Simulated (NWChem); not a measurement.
System: C4H6O; SMILES C1OCC=1C

Here is an NWChem input.

```
start job
memory heap 200 mb stack 900 mb global 1100 mb
geometry units angstroms noautoz
  C      0.001100    -1.966558     0.003191
  C     -0.044187    -0.480406     0.022114
  C     -0.949517     0.495245     0.187654
  O     -0.117130     1.604291     0.050300
  C      0.974489     0.632283    -0.147787
  H      0.667212    -2.367885     0.779688
  H      0.363038    -2.355020    -0.959002
  H     -0.996259    -2.386098     0.174568
  H     -2.011448     0.619626     0.374297
  H      1.422038     0.761744    -1.138688
  H      1.732055     0.748619     0.634200
end
basis spherical
  * library def2-svp
end
dft
  xc hfexch
  iterations 150
  mulliken
end
task dft energy
```

Output (shortened):

```
             Northwest Computational Chemistry Package (NWChem) 7.3.0
             --------------------------------------------------------

 CS  symmetry detected

                             Geometry "geometry" -> ""
                             -------------------------

 Output coordinates in angstroms (scale by  1.889725989 to convert to a.u.)

  No.       Tag          Charge          X              Y              Z
 ---- ---------------- ---------- -------------- -------------- --------------
    1 C                    6.0000    -0.00039724    -1.96499701     0.00000000
    2 C                    6.0000    -0.04787155    -0.47879280     0.00000000
    3 C                    6.0000    -0.96792455     0.49712894     0.00000000
    4 O                    8.0000    -0.12402484     1.60597994     0.00000000
    5 C                    6.0000     0.98513994     0.63365101     0.00000000
    6 H                    1.0000     0.52183278    -2.36004121     0.88257156
    7 H                    1.0000     0.52183278    -2.36004121    -0.88257156
    8 H                    1.0000    -1.01248022    -2.38427841     0.00000000
    9 H                    1.0000    -2.04609929     0.62180023     0.00000000
   10 H                    1.0000     1.59671655     0.75639011    -0.89991870
   11 H                    1.0000     1.59671655     0.75639011     0.89991870

 Effective nuclear repulsion energy (a.u.)     168.1102805578

      Symmetry information
      --------------------

 Group name             Cs
 Group number              2
 Group order               2
 No. of unique centers     9

  xc_inp: hfexch multiplicative factor not found.

                                 NWChem DFT Module
                                 -----------------

 Summary of "ao basis" -> "ao basis" (spherical)
 ------------------------------------------------------------------------------
       Tag                 Description            Shells   Functions and Types
 ---------------- ------------------------------  ------  ---------------------
 C                          def2-svp                 6       14   3s2p1d
 O                          def2-svp                 6       14   3s2p1d
 H                          def2-svp                 3        5   2s1p

      Symmetry analysis of basis
      --------------------------

        a'         68
        a"         32

            General Information
            -------------------
          SCF calculation type: DFT
          Wavefunction type:  closed shell.
          No. of atoms     :    11
          No. of electrons :    38
           Alpha electrons :    19
            Beta electrons :    19
          Charge           :     0
          Spin multiplicity:     1
          Use of symmetry is: on ; symmetry adaption is: on
          Maximum number of iterations: 150
          AO basis - number of functions:   100
                     number of shells:    48
          Convergence on energy requested:  1.00D-06
          Convergence on density requested:  1.00D-05
          Convergence on gradient requested:  5.00D-04

              XC Information
              --------------
                     Hartree-Fock (Exact) Exchange  1.000

      Superposition of Atomic Density Guess
      -------------------------------------

 Sum of atomic energies:        -228.18607004

      Non-variational initial energy
      ------------------------------

 Total energy =    -231.368484
 1-e energy   =    -640.821023
 2-e energy   =     241.342259
 HOMO         =      -0.246888
 LUMO         =       0.047390

      Symmetry analysis of molecular orbitals - initial
      -------------------------------------------------

  Numbering of irreducible representations:

     1 a'          2 a"

  Orbital symmetries:

     1 a'          2 a'          3 a'          4 a'          5 a'
     6 a'          7 a'          8 a'          9 a'         10 a'
    11 a'         12 a"         13 a'         14 a"         15 a'
    16 a'         17 a"         18 a'         19 a"         20 a"
    21 a'         22 a'         23 a'         24 a'         25 a'
    26 a"         27 a"         28 a'         29 a'

     ---------------------------------------------
      Total Density - Mulliken Population Analysis
     ---------------------------------------------

    Atom       Charge   Shell Charges
 -----------   ------   -------------------------------------------------------
    1 C    6     6.12   1.99  0.95  0.11  2.05  1.00  0.03
    2 C    6     6.37   1.99  0.99  0.27  2.01  1.06  0.05
    3 C    6     5.74   1.99  0.95  0.33  1.76  0.64  0.07
    4 O    8     8.62   1.99  1.11  0.72  2.93  1.86  0.01
    5 C    6     5.69   1.99  0.94  0.18  1.77  0.76  0.05
    6 H    1     0.90   0.67  0.20  0.03
    7 H    1     0.90   0.67  0.20  0.03
    8 H    1     0.90   0.67  0.21  0.03
    9 H    1     0.93   0.68  0.23  0.02
   10 H    1     0.92   0.69  0.21  0.02
   11 H    1     0.92   0.69  0.21  0.02

   convergence    iter        energy       DeltaE   RMS-Dens  Diis-err
 ---------------- ----- ----------------- --------- --------- ---------
 d= 0,ls=0.0,diis     1   -229.5082910404 -3.98D+02  5.96D-03  4.32D-01
 d= 0,ls=0.0,diis     2   -229.5645446615 -5.63D-02  2.27D-03  8.05D-02
 d= 0,ls=0.0,diis     3   -229.5728520976 -8.31D-03  9.19D-04  1.08D-02
 d= 0,ls=0.0,diis     4   -229.5742053629 -1.35D-03  2.17D-04  3.57D-04
 d= 0,ls=0.0,diis     5   -229.5742653797 -6.00D-05  8.31D-05  5.21D-05
  Resetting Diis
 d= 0,ls=0.0,diis     6   -229.5742761372 -1.08D-05  3.20D-05  4.07D-06
 d= 0,ls=0.0,diis     7   -229.5742775415 -1.40D-06  9.27D-06  6.93D-07
 d= 0,ls=0.0,diis     8   -229.5742776823 -1.41D-07  4.09D-06  1.69D-07

         Total DFT energy =     -229.574277682331
      One electron energy =     -644.400816361910
           Coulomb energy =      277.760191010289
    Exchange-Corr. energy =      -31.043932888508
 Nuclear repulsion energy =      168.110280557798

 Numeric. integr. density =        0.000000000000

                  Occupations of the irreducible representations
                  ----------------------------------------------

                     irrep           alpha         beta
                     --------     --------     --------
                     a'               15.0         15.0
                     a"                4.0          4.0

                       DFT Final Molecular Orbital Analysis
                       ------------------------------------

 Vector   17  Occ=2.000000D+00  E=-4.868514D-01  Symmetry=a"
              MO Center=  4.2D-01,  1.1D+00,  7.3D-15, r^2= 1.9D+00
   Bfn.  Coefficient  Atom+Function         Bfn.  Coefficient  Atom+Function
  ----- ------------  ---------------      ----- ------------  ---------------
    48      0.449039   4 O  pz               51      0.347707   4 O  pz
    62     -0.281495   5 C  pz               91      0.246746  10 H  s
    96     -0.246746  11 H  s                34      0.181408   3 C  pz
    37      0.137142   3 C  pz               92      0.114307  10 H  s
    97     -0.114307  11 H  s                65     -0.110218   5 C  pz

 Vector   18  Occ=2.000000D+00  E=-4.758173D-01  Symmetry=a'
              MO Center=  1.1D-01, -2.3D-02, -5.2D-15, r^2= 3.0D+00
   Bfn.  Coefficient  Atom+Function         Bfn.  Coefficient  Atom+Function
  ----- ------------  ---------------      ----- ------------  ---------------
    61     -0.277880   5 C  py               18      0.275867   2 C  px
    47      0.245540   4 O  py               60     -0.216408   5 C  px
    50      0.198095   4 O  py               19      0.191958   2 C  py
    81      0.189066   8 H  s                32     -0.181054   3 C  px
     5     -0.156429   1 C  py               21      0.153255   2 C  px

 Vector   19  Occ=2.000000D+00  E=-3.306163D-01  Symmetry=a"
              MO Center= -3.1D-01,  6.3D-02,  1.9D-16, r^2= 2.3D+00
   Bfn.  Coefficient  Atom+Function         Bfn.  Coefficient  Atom+Function
  ----- ------------  ---------------      ----- ------------  ---------------
    20      0.386462   2 C  pz               23      0.366339   2 C  pz
    34      0.332081   3 C  pz               48     -0.295267   4 O  pz
    51     -0.274079   4 O  pz               37      0.235314   3 C  pz
    71     -0.112214   6 H  s                76      0.112214   7 H  s
     6     -0.093140   1 C  pz                9     -0.083888   1 C  pz

 Vector   20  Occ=0.000000D+00  E= 1.738328D-01  Symmetry=a"
              MO Center= -2.4D-01, -4.2D-02,  5.0D-14, r^2= 3.8D+00
   Bfn.  Coefficient  Atom+Function         Bfn.  Coefficient  Atom+Function
  ----- ------------  ---------------      ----- ------------  ---------------
    37      0.712351   3 C  pz               23     -0.572117   2 C  pz
    92     -0.516285  10 H  s                97      0.516285  11 H  s
    72      0.453844   6 H  s                77     -0.453844   7 H  s
    34      0.367245   3 C  pz               65     -0.347177   5 C  pz
    20     -0.330809   2 C  pz                9     -0.223146   1 C  pz

 Vector   21  Occ=0.000000D+00  E= 1.783577D-01  Symmetry=a'
              MO Center=  2.9D-01, -1.8D+00, -6.7D-14, r^2= 6.9D+00
   Bfn.  Coefficient  Atom+Function         Bfn.  Coefficient  Atom+Function
  ----- ------------  ---------------      ----- ------------  ---------------
     3      3.101896   1 C  s                72     -1.199830   6 H  s
    77     -1.199830   7 H  s                82     -1.158872   8 H  s
    59      0.920170   5 C  s                22      0.717465   2 C  py
    92     -0.655038  10 H  s                97     -0.655038  11 H  s
    35     -0.488651   3 C  px               87     -0.446797   9 H  s

[...]
```

Level: Hartree-Fock/def2-SVP. Coordinates come from a B3LYP/6-31G* (spherical d) optimisation.
